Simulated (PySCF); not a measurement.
Several orderings of computed values.

All species are isolated and taken at one optimised geometry, non-relativistic unless stated; the electronic structure was computed with PySCF and density fitting.

Dipoles, sizes and rotational constants follow the conformer. The torsions of the flexible species, by atom-mapped SMILES:
- `[CH3:1][S:2](=[O:3])(=[O:4])[c:5]1[cH:6][cH:7][s:8][cH:9]1`: C1–S2–C5–C6 -86°
- `[CH3:1][SiH2:2][O:3][CH:4]1[CH2:5][CH2:6]1`: C1–Si2–O3–C4 -178°, Si2–O3–C4–C5 -148°
- `[F:1][c:2]1[cH:3][o:4][c:5]([SiH2:6][O:7][SiH3:8])[cH:9]1`: O4–C5–Si6–O7 -64°, C5–Si6–O7–Si8 -2°

The conformers of `FC(F)[C@@]12CCC[C@@H]1[C@@H](F)CC2` aren't listed.

Question: Rank by lowest singlet excitation, highest first (TDDFT B3LYP/def2-SVPD at PBE0-D3(BJ)/def2-SVP geometries).
A. `CS(=O)(=O)c1ccsc1`
B. `FC(F)[C@@]12CCC[C@@H]1[C@@H](F)CC2`
C. `O([SiH2]c1occ(c1)F)[SiH3]`
D. `C[SiH2]OC1CC1`
E. `CC#[N]->[Cu][SH]`

Answer: B (8.19 eV), D (6.82 eV), A (5.54 eV), C (5.37 eV), E (3.26 eV).

Question: Rank by static isotropic polarisability, lowest first (B3LYP/def2-SVPD at PBE0-D3(BJ)/def2-SVP geometries).
A. `FC(F)[C@@]12CCC[C@@H]1[C@@H](F)CC2`
B. `C[SiH2]OC1CC1`
C. `FC1=COC([SiH2]O[SiH3])=C1`
D. `CC#[N]->[Cu][SH]`

Answer: B (77.9 au), D (87.2 au), A (100.0 au), C (103.6 au).

Give the two extremes of that set as polarisability volumes in Å³.

`C[SiH2]OC1CC1`: 11.54 Å³; `Fc1coc([SiH2]O[SiH3])c1`: 15.35 Å³.

Question: Rank by dipole moment, highest first (B3LYP/def2-SVPD at PBE0-D3(BJ)/def2-SVP geometries).
A. `CS(=O)(=O)c1ccsc1`
B. `c1(F)cc(oc1)[SiH2]O[SiH3]`
C. `CC#[N]->[Cu][SH]`
D. `C[SiH2]OC1CC1`

Answer: C (10.70 D), A (4.90 D), D (0.37 D), B (0.03 D).

By how much do the two ends of that ranking differ?

By 10.67 D, between `CC#[N]->[Cu][SH]` and `Fc1coc([SiH2]O[SiH3])c1`.

Question: Rank by HOMO energy, highest first (B3LYP/def2-SVPD at PBE0-D3(BJ)/def2-SVP geometries).
A. `C[SiH2]OC1CC1`
B. `FC(F)[C@@]12CCC[C@@H]1[C@@H](F)CC2`
C. `CS(=O)(=O)c1ccsc1`
D. `c1c(F)cc(o1)[SiH2]O[SiH3]`
E. `CC#[N]->[Cu][SH]`

Answer: E (-5.25 eV), D (-6.88 eV), A (-7.29 eV), C (-7.50 eV), B (-8.76 eV).

Question: Rank by electronic spatial extent ⟨r²⟩ about the centre of nuclear charge, lowest first (B3LYP/def2-SVPD at PBE0-D3(BJ)/def2-SVP geometries).
A. `CC#[N]->[Cu][SH]`
B. `Fc1coc([SiH2]O[SiH3])c1`
C. `CS(=O)(=O)c1ccsc1`
D. `C[SiH2]OC1CC1`

Answer: D (977 bohr²), A (1283 bohr²), C (1622 bohr²), B (2050 bohr²).

Give the two extremes of that set in Å².

`C[SiH2]OC1CC1`: 274 Å²; `Fc1coc([SiH2]O[SiH3])c1`: 574 Å².

Question: Rank by HOMO–LUMO gap, highest first (B3LYP/def2-SVPD at PBE0-D3(BJ)/def2-SVP geometries).
A. `C[SiH2]OC1CC1`
B. `FC(F)[C@@]12CCC[C@@H]1[C@@H](F)CC2`
C. `Fc1coc([SiH2]O[SiH3])c1`
D. `CC#[N]->[Cu][SH]`
E. `O=S(c1cscc1)(=O)C`

Answer: B (8.99 eV), A (7.71 eV), E (5.94 eV), C (5.74 eV), D (4.02 eV).

Give the two extremes of that set in kcal/mol.

`CC#[N]->[Cu][SH]`: 93 kcal/mol; `FC(F)[C@@]12CCC[C@@H]1[C@@H](F)CC2`: 207 kcal/mol.

Timing: 5 timed runs behind this (TDDFT B3LYP/def2-SVPD; inputs of 9 to 25 atoms) took 26 s to 7.2 min of wall time each (median 2.3 min), on 1 to 2 threads of Arm Neoverse V1 or Intel Xeon Platinum 8488C (where recorded). Some hosts were shared with other jobs.
